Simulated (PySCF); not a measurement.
# Broadened absorption spectrum of Hf(C5H4BH2)Cl3

Hf(C5H4BH2)Cl3, C5H6BCl3Hf (singlet state).
SMILES: `B[c-]12->[Hf+]345([Cl])([Cl])([Cl])<-[cH]([cH]->3[cH]->41)[cH]->52`

Method used: TDDFT B3LYP/def2-SVPD, vertical, gas phase, core orbitals frozen in the response, def2 core potentials past Kr (PySCF). Geometry: PBE0-D3(BJ)/def2-SVP; no solvent, vibrations or thermal averaging. Spin–orbit coupling is left out.

Broadening: Gaussians 0.5 eV wide at half height, area fixed by f = 4.319×10⁻⁹ ∫ε dν̃. The width is an assumption, not a result. The curve ends short of the highest state used, and states not computed would add to its high-energy end.

λ (nm), ε (L mol⁻¹ cm⁻¹) and a bar:
```
    250.3       4126 #######################
    252.9       3839 ######################
    255.6       3625 #####################
    258.3       3523 ####################
    261.0       3549 ####################
    263.6       3695 #####################
    266.3       3957 #######################
    269.0       4293 ########################
    271.6       4638 ##########################
    274.3       4958 ############################
    277.0       5182 ##############################
    279.7       5268 ##############################
    282.3       5201 ##############################
    285.0       4976 ############################
    287.7       4617 ##########################
    290.4       4156 ########################
    293.0       3657 #####################
    295.7       3118 ##################
    298.4       2594 ###############
    301.0       2126 ############
    303.7       1694 ##########
    306.4       1324 ########
    309.1       1017 ######
    311.7        778 ####
    314.4        581 ###
    317.1        429 ##
    319.8        313 ##
    322.4        229 #
    325.1        164 #
    327.8        117 #
    330.4         84 
    333.1         59 
    335.8         41 
    338.5         28 
    341.1         20 
    343.8         14 
    346.5          9 
    349.1          6 
    351.8          4 
    354.5          3 
    357.2          2 
    359.8          1 
    362.5          1 
    365.2          1
```

**Question.** Where are the band maxima, and which computed states make them?

**Answer.** 280 nm (4.43 eV), ε about 5300, made up of S2 (94%) (ε in L mol⁻¹ cm⁻¹; maxima over ε = 5, shares over 10%). At its high-energy end, 4.95 eV, the curve is still rising (ε about 4100, from S3, S6, S7 and S8). The states used: S1 4.15 eV (f 0.0047); S2 4.42 eV (f 0.092); S3 4.87 eV (f 0.034); S4 4.91 eV (f 0.0048); S5 5.05 eV (f 0.0006); S6 5.21 eV (f 0.036); S7 5.23 eV (f 0.024); S8 5.24 eV (f 0.020); S9 5.44 eV (f 0.0003); S10 5.55 eV (f 0.031).

**Question.** What would ε be at 4.43 eV, the highest of these maxima, with half the width (0.25 eV)?

**Answer.** About 9810 L mol⁻¹ cm⁻¹ against 5270, a factor of about 1.9; a lone state at its own centre would give exactly 2.

**Question.** Coming from long wavelengths, where does ε first pass 100 L mol⁻¹ cm⁻¹?

**Answer.** At about 329 nm (3.77 eV), 0.38 eV below S1.

**Question.** On this curve, what absorbance would a 10⁻³ mol/L sample give at 254 nm over a 1 cm path?

**Answer.** 254 nm is 4.881 eV, where ε is about 3700 L mol⁻¹ cm⁻¹, so A = ε c l ≈ 3.7 (Beer–Lambert, with the gas-phase spectrum and the assumed width).

The vertical ionisation energy (ΔSCF) is 9.73 eV, 4.17 eV above S10.

The run took 8.9 min of wall time (grids of density and orbitals included) on an Arm Neoverse V1 with one thread, no GPU, on a shared host, and the process peaked at 1.6 GiB of memory.
